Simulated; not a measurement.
The numbers below are computed, except where a source is named.
Species: Np VI. Configuration: [Rn] 5f2. Code: a radial shooting solver on a logarithmic mesh with Libxc functionals. Model: non-relativistic Kohn-Sham, PBE, spin-unpolarised, spherical densities, point nucleus; relativity is left out, which matters for an element this heavy.

Unscreened Slater integrals over Kohn-Sham orbitals (cm^-1).

integral    value
F0(5f,5f)  175000
F2(5f,5f)   89201
F4(5f,5f)   58926
F6(5f,5f)   43500
F0(5f,6p)  132760
F2(5f,6p)   56890
G2(5f,6p)   31334
G4(5f,6p)   24464
F0(5f,6s)  141320
G3(5f,6s)   33752
F0(5f,5d)  197460
F2(5f,5d)   97709
F4(5f,5d)   64097
G1(5f,5d)  118650
G3(5f,5d)   73902
G5(5f,5d)   52943
F0(6p,6p)  115650
F2(6p,6p)   64070
F0(6p,6s)  120340
G1(6p,6s)   83594
F0(6p,5d)  140320
F2(6p,5d)   46841
G1(6p,5d)   12361
G3(6p,5d)   12456
F0(6s,6s)  125900
F0(6s,5d)  150600
G2(6s,5d)   16913
F0(5d,5d)  232010
F2(5d,5d)  123490
F4(5d,5d)   84400

Derived for the open shells (J is the average intra-shell exchange parameter used in DFT+U). 5f: F4/F2 = 0.661, F6/F2 = 0.488, J = (286 F2 + 195 F4 + 250 F6)/6435 = 7440 cm^-1.

Run time: the run behind this took 0.13 s of wall time on one thread (processor not recorded).
